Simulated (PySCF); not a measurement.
Species: C₄H₁₂AlAs.
Z-matrix (Å and degrees, PBE0-D3(BJ)/def2-SVP geometry), rows numbered from 1:
```
C 
C   1  1.5289
Al  2  1.9599  1  116.61
As  2  1.9956  1  110.46  3  -117.10
C   4  1.9658  2   98.34  1  -158.53
C   4  1.9898  2   98.99  1   103.23
H   1  1.1024  2  111.38  3   -69.46
H   1  1.1028  2  111.91  3    49.63
H   1  1.1037  2  112.52  3   170.03
H   2  1.1044  1  110.53  3   128.53
H   3  1.5945  2  119.66  1   -17.49
H   3  1.5952  2  120.94  1   161.23
H   5  1.0999  4  108.58  2    74.15
H   5  1.0998  4  109.26  2  -168.01
H   5  1.1002  4  112.60  2   -46.54
H   6  1.1002  4  108.49  2   176.20
H   6  1.1005  4  110.28  2   -66.34
H   6  1.1085  4  115.08  2    58.38
```

Level of theory: PySCF 2.14.0, PBE0-D3(BJ)/def2-SVP geometry optimisation, gas phase.

Masses are those of the commonest isotopes; rigid-rotor values at the optimised geometry. The values belong to one conformer with, in the numbering `[CH3:1][C@H:2]([AlH2:3])[As:4]([CH3:5])[CH3:6]`, C1–C2–Al3–H -17° and 161°, C1–C2–As4–C5 -159°.

(1) Give the principal moments of inertia and the rotational constants in MHz.

(2) Classify the top.

(3) What does the inertial defect say?

(4) Give the other two planar moments, Paa and Pbb, and the rms extents of the mass along the axes.

(5) Give the coordinates in the principal-axis frame, origin at the centre of mass.

(6) List the rotational levels J(Ka,Kc) to J = 5 (MHz).

(7) Which types of transition are allowed, and where do some lines up to J = 5 fall?

(8) Estimate the classical rotational partition function at 200 K, 298.15 K and 500 K.

Answers

(1) Ia = 219.57, Ib = 334.49, Ic = 403.00 u·Å²; 505379 MHz·u·Å²/I gives A = 2302, B = 1511, C = 1254 MHz.

(2) An asymmetric top; Ray's κ = -0.510.

(3) Not planar: Δ = Ic − Ia − Ib = -151.06 u·Å². For a rigid frame Δ = −2 Σ m c², so Σ m c² = 75.53 u·Å² lies off the ab plane: 24.47 from hydrogen and 51.06 from heavier atoms. The atom farthest from that plane is 2.22 Å away.

(4) Paa = Σ m a² = (Ib + Ic − Ia)/2 = 258.96 and Pbb = Σ m b² = (Ia + Ic − Ib)/2 = 144.04 u·Å². With the mass M = 162.00 u, the rms extents √(P/M) along a, b and c are 1.26, 0.94, 0.68 Å.

(5) The sense of each axis is arbitrary; atoms in the order of the calculation.
```csv
atom,mass (u),a (Å),b (Å),c (Å)
C1,12.000,1.622,-1.876,0.130
C2,12.000,1.006,-0.646,-0.537
Al3,26.982,1.892,1.070,-0.204
As4,74.922,-0.844,-0.335,0.145
C5,12.000,-1.521,0.746,-1.350
C6,12.000,-0.470,1.180,1.379
H7,1.008,2.596,-2.130,-0.318
H8,1.008,1.804,-1.713,1.206
H9,1.008,0.979,-2.769,0.046
H10,1.008,0.863,-0.822,-1.618
H11,1.008,2.903,1.211,1.022
H12,1.008,1.642,2.322,-1.160
H13,1.008,-1.700,0.083,-2.210
H14,1.008,-2.479,1.203,-1.063
H15,1.008,-0.819,1.538,-1.651
H16,1.008,-1.424,1.529,1.802
H17,1.008,0.159,0.844,2.217
H18,1.008,-0.014,2.072,0.904
```

(6) Above 0(0,0):
J = 1: 1(0,1) 2765, 1(1,1) 3556, 1(1,0) 3813
J = 2: 2(0,2) 8242, 2(1,2) 8829, 2(1,1) 9599, 2(2,1) 11972, 2(2,0) 12025
J = 3: 3(0,3) 16338, 3(1,3) 16708, 3(1,2) 18242, 3(2,2) 20266, 3(2,1) 20518, 3(3,1) 24893, 3(3,0) 24900
J = 4: 4(0,4) 26964, 4(1,4) 27165, 4(1,3) 29686, 4(2,3) 31284, 4(2,2) 31969, 4(3,2) 36041, 4(3,1) 36089, 4(4,1) 42398, 4(4,0) 42399
J = 5: 5(0,5) 40078, 5(1,5) 40176, 5(1,4) 43847, 5(2,4) 44991, 5(2,3) 46381, 5(3,3) 49987, 5(3,2) 50169, 5(4,2) 56340, 5(4,1) 56347, 5(5,1) 64505, 5(5,0) 64505
The levels of one J sum to (2J + 1)J(J + 1)(A + B + C)/3.

(7) The dipole components are |μa| = 0.63 D, |μb| = 0.04 D, |μc| = 0.34 D. Intensities carry the squares of the components, which stand as 1.00 : 0.00 : 0.30 (a : b : c). Some lines, for components of 0.1 D or more:

```csv
type,branch,"J(Ka,Kc)",MHz,lower level (cm⁻¹)
c,Q,"1(1,1) ← 1(0,1)",791,0.092
c,Q,"5(2,4) ← 5(1,4)",1145,1.463
a,Q,"5(2,3) ← 5(2,4)",1389,1.501
a,Q,"3(1,2) ← 3(1,3)",1534,0.557
a,R,"1(0,1) ← 0(0,0)",2765,0.000
c,Q,"5(3,3) ← 5(2,3)",3606,1.547
c,R,"1(1,0) ← 0(0,0)",3813,0.000
c,Q,"4(3,2) ← 4(2,2)",4072,1.066
a,R,"3(0,3) ← 2(0,2)",8096,0.275
c,Q,"5(5,1) ← 5(4,1)",8158,1.880
a,R,"3(2,2) ← 2(2,1)",8295,0.399
c,R,"2(2,1) ← 1(1,1)",8416,0.119
a,R,"3(2,1) ← 2(2,0)",8494,0.401
a,R,"4(2,3) ← 3(2,2)",11018,0.676
c,R,"3(2,2) ← 2(1,2)",11438,0.294
a,R,"4(2,2) ← 3(2,1)",11451,0.684
c,R,"3(3,0) ← 2(2,0)",12875,0.401
c,R,"3(3,1) ← 2(2,1)",12921,0.399
a,R,"5(2,4) ← 4(2,3)",13707,1.044
a,R,"5(3,2) ← 4(3,1)",14080,1.204
a,R,"5(1,4) ← 4(1,3)",14161,0.990
c,R,"5(1,4) ← 4(0,4)",16883,0.899
c,R,"4(4,0) ← 3(3,0)",17499,0.831
c,R,"4(4,1) ← 3(3,1)",17506,0.830
c,R,"5(4,2) ← 4(3,2)",20300,1.202
c,R,"5(5,1) ← 4(4,1)",22107,1.414
```

(8) Point group C1, symmetry number σ = 1; q = (√π/σ)·√((kT/h)³/(ABC)), k/h = 20836.6 MHz/K: 228000 at 200 K, 416000 at 298.15 K, 903000 at 500 K.

Not checked by PBE0-D3(BJ)/def2-SVP frequencies. Zero-point vibration and centrifugal distortion are left out. A rigid rotor knows nothing of internal rotation, which can split or shift real lines. Quadrupole hyperfine structure (27Al, 75As) is left out.

Run time: the PBE0-D3(BJ)/def2-SVP geometry optimisation behind this (18 atoms in its input) took 2.4 min (wall time) on one thread of Arm Neoverse N1, with a peak memory of 0.77 GiB. The host was shared with other jobs, which can slow a run.
